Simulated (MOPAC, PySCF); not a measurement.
C10H8BF, SMILES `Bc1cc2ccc(F)ccc-2c1`, neutral singlet in the gas phase. 

Cartesian coordinates (Å):
SMILES: Bc1cc2ccc(F)ccc-2c1
```xyz
20

B     -3.8112    -0.2390     0.1806
C     -2.2824    -0.1431     0.1082
C     -1.4847    -0.2881    -1.0618
C     -0.1295    -0.1353    -0.7315
C      0.9455    -0.2116    -1.6197
C      2.3092    -0.0713    -1.3673
C      2.9266     0.1834    -0.1387
F      4.2640     0.2674    -0.2021
C      2.4008     0.3665     1.1440
C      1.0602     0.3371     1.5247
C     -0.0758     0.1222     0.7413
C     -1.4023     0.1072     1.1986
H     -4.4583    -0.4585    -0.8160
H     -4.3839    -0.0950     1.2349
H     -1.8663    -0.4878    -2.0636
H      0.6784    -0.4098    -2.6630
H      2.9995    -0.1667    -2.2083
H      3.1500     0.5521     1.9168
H      0.8699     0.5067     2.5897
H     -1.7098     0.2636     2.2331
```
Charge 0, multiplicity 1.

All levels are single points at this geometry (B3LYP-D3(BJ)/def2-SVP); Pople sets use spherical d functions. Orbital energies aren't observables, and empty levels follow the basis.

PM6 in MOPAC gives dipole (D) = 1.14.

Estimate the dipole (D) from each of these levels: PBE-D3(BJ)/def2-TZVP in PySCF; TPSSh-D3(BJ)/def2-TZVP in PySCF; B3LYP/3-21G in PySCF; B3LYP/6-311+G** in PySCF; B3LYP/6-31G* in PySCF; BP86/6-31G* in PySCF; PBE/6-31G* in PySCF; SVWN5/6-31G* in PySCF; HF/6-31G* in PySCF; AM1 in MOPAC; PM3 in MOPAC; PM7 in MOPAC.


```tsv
level	dipole (D)
PBE-D3(BJ)/def2-TZVP in PySCF	2.41
TPSSh-D3(BJ)/def2-TZVP in PySCF	2.15
B3LYP/3-21G in PySCF	2.49
B3LYP/6-311+G** in PySCF	1.83
B3LYP/6-31G* in PySCF	2.31
BP86/6-31G* in PySCF	2.67
PBE/6-31G* in PySCF	2.70
SVWN5/6-31G* in PySCF	2.71
HF/6-31G* in PySCF	1.65
AM1 in MOPAC	1.32
PM3 in MOPAC	2.41
PM7 in MOPAC	1.01
```
